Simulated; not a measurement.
The numbers below are computed, except where a source is named.
Species: Tc4+. Configuration: [Ar] 3d10 4s2 4p5.5 4d3.5 (fractional occupations, a model configuration). Level of theory: scalar-relativistic Kohn-Sham, HCTH/407, spin-polarised, spherical densities, point nucleus; open shells are filled with parallel spins first (spin-orbit coupling, left out, can overturn this in heavy ions) (a radial shooting solver on a logarithmic mesh with Libxc functionals).

X-ray form factor f0, the Fourier transform of the density (f0(0) = 39):

sin(theta)/lambda (1/angstrom)  f0 (electrons)
0.05                                    38.597
0.1                                     37.449
0.15                                    35.724
0.2                                     33.639
0.25                                    31.415
0.3                                     29.225
0.4                                     25.358
0.5                                     22.352
0.6                                     20.041
0.8                                     16.480
1                                       13.476
1.25                                    10.367
1.5                                      8.173
2                                        5.947

The run behind this took 0.21 s of wall time on one thread (processor not recorded).
